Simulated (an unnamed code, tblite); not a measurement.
Forces on Co3(CO)9(mu3-CBr) (Co3C10BrO9) at its PBE-D4/def2-SVP geometry. Total charge 0; singlet.

The xTB rows come from tblite. Single mean-field runs in def2-TZVP are fitted with def2-universal-jkfit. The restricted singlet is unstable towards broken spin symmetry at other levels; at PBE-D4/def2-TZVP, PBE0-D4/def2-TZVP this wasn't settled.

GFN2-xTB (tblite), largest force 2.34 eV/Å:

```xyz
23
positions Å, forces eV/Å
C     0.630   -0.405    1.030    0.441   -0.284    0.720
Br    1.561   -1.003    2.551    0.229   -0.147    0.373
Co   -1.052   -0.905    0.315   -0.071    0.451   -0.772
C    -2.006   -0.868   -1.228   -0.884    0.105   -1.527
O    -2.594   -0.859   -2.223    0.856   -0.051    1.507
C    -2.190   -0.184    1.445   -1.359    0.810    1.425
O    -2.983    0.214    2.191    1.108   -0.636   -1.104
C    -1.103   -2.591    0.894   -0.027   -2.179    0.865
O    -1.174   -3.662    1.321    0.111    1.723   -0.699
Co    1.089   -0.429   -0.808   -0.666    0.438   -0.415
C     0.933   -2.129   -1.231   -0.114   -2.075   -0.468
O     0.908   -3.244   -1.548    0.090    1.636    0.412
C     2.863   -0.336   -0.648    2.325    0.043    0.296
O     4.014   -0.343   -0.554   -1.855    0.020   -0.163
C     0.678    0.371   -2.384   -0.480    0.797   -1.502
O     0.423    0.904   -3.378    0.426   -0.812    1.472
Co   -0.005    1.314    0.547   -0.457   -0.123   -0.764
C     1.470    2.178    0.133    1.805    1.051   -0.415
O     2.413    2.813   -0.090   -1.409   -0.863    0.348
C    -0.274    1.974    2.181   -0.250    0.824    2.180
O    -0.389    2.434    3.235    0.172   -0.735   -1.702
C    -1.213    2.126   -0.536   -1.173    0.722   -1.110
O    -2.002    2.630   -1.214    1.183   -0.715    1.046
```

PBE-D4/def2-TZVP (unnamed code), largest force 0.62 eV/Å:

```
C 0.069 -0.045 0.113
Br 0.031 -0.019 0.049
Co -0.103 -0.061 0.008
C -0.386 -0.007 -0.481
O 0.305 0.005 0.472
C -0.470 0.107 0.371
O 0.387 -0.159 -0.348
C -0.074 -0.544 0.217
O 0.051 0.516 -0.201
Co 0.072 -0.033 -0.090
C 0.082 -0.558 -0.227
O -0.015 0.519 0.165
C 0.590 -0.021 0.015
O -0.555 0.007 -0.028
C -0.100 0.216 -0.568
O 0.109 -0.246 0.494
Co -0.008 0.118 0.018
C 0.438 0.418 -0.061
O -0.430 -0.321 0.089
C -0.052 0.269 0.523
O 0.057 -0.237 -0.500
C -0.375 0.341 -0.353
O 0.376 -0.264 0.323
```

PBE0-D4/def2-TZVP (unnamed code), largest force 2.54 eV/Å:

```
C -0.164 0.105 -0.267
Br -0.095 0.062 -0.156
Co 0.169 0.202 0.137
C -1.250 0.064 -1.963
O 1.253 -0.018 2.085
C -1.500 0.670 1.366
O 1.646 -0.794 -1.529
C -0.129 -2.266 0.927
O 0.174 2.353 -0.946
Co -0.169 -0.104 0.222
C 0.016 -2.043 -0.627
O 0.028 2.287 0.671
C 2.441 -0.025 0.232
O -2.534 0.031 -0.197
C -0.536 0.997 -2.034
O 0.532 -1.110 2.098
Co 0.192 -0.222 -0.046
C 1.707 1.229 -0.376
O -1.926 -1.330 0.447
C -0.222 0.953 2.248
O 0.240 -1.026 -2.313
C -1.525 1.057 -1.406
O 1.652 -1.071 1.428
```

Wall-clock times with 23 atoms in the input: PBE-D4/def2-TZVP single point in the unnamed code, 5 s on one NVIDIA H100 GPU, with 2 threads; PBE0-D4/def2-TZVP single point in the unnamed code, 6.5 s on one NVIDIA H100 GPU, with 2 threads. They ran on 2 threads of AMD EPYC 7R13, plus one NVIDIA H100 GPU. Each time covers all that its run computed. The hosts and some GPUs were shared with other jobs. The unnamed code was a development build.
